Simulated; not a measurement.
Values are calculated unless marked as measured or tabulated.
Ionisation ladder of dubnium, from Db I to Db III. Each ion is in the ground configuration listed by NIST, and IE = E(next ion) - E(this ion). Level of theory: scalar-relativistic Kohn-Sham, LDA (Slater exchange, Perdew-Wang correlation), spin-polarised, spherical densities, finite nucleus; open shells are filled with parallel spins first (spin-orbit coupling, left out, can overturn this in heavy ions); Fermi nuclear charge, rms radius 5.96 fm (estimated from 0.836 A^(1/3) + 0.57 fm) (a radial shooting solver on a logarithmic mesh with Libxc functionals).

[
 {"species": "Db I", "configuration": "[Rn] 5f14 6d3 7s2", "E (hartree)": "-39429.6065", "IE, Delta-SCF (eV)": "7.348", "-e(HOMO) (eV)": "3.594", "HOMO": "6d up", "<r> HOMO (bohr)": "2.51", "IE, NIST (eV)": "6.8", "kind": "theory", "error (eV)": "+0.548"},
 {"species": "Db II", "configuration": "[Rn] 5f14 6d2 7s2", "E (hartree)": "-39429.3365", "IE, Delta-SCF (eV)": "16.484", "-e(HOMO) (eV)": "11.366", "HOMO": "6d up", "<r> HOMO (bohr)": "2.27", "IE, NIST (eV)": "14", "kind": "theory", "error (eV)": "+2.484"},
 {"species": "Db III", "configuration": "[Rn] 5f14 6d2 7s1", "E (hartree)": "-39428.7307", "IE, Delta-SCF (eV)": "25.520", "-e(HOMO) (eV)": "19.682", "HOMO": "6d up", "<r> HOMO (bohr)": "2.16", "IE, NIST (eV)": "23", "kind": "theory", "error (eV)": "+2.420"}
]

Reference values: NIST Atomic Spectra Database (exp. = measured, semi-emp. = semi-empirical, theory = theoretical value adopted there). Errors are taken from the NIST values before rounding. The ionisation energy per charge of the ion left behind rises most, in proportion, at Db II ([Rn] 5f14 6d2 7s2), from 7.348 to 8.242 eV. Open shells are spherical and high-spin; term and fine-structure splittings are not resolved. Spin-orbit splitting is averaged out at the scalar-relativistic level.

Run times: 4 timed runs behind this took 0.38 to 3.9 s of wall time each, on one thread (processor not recorded).
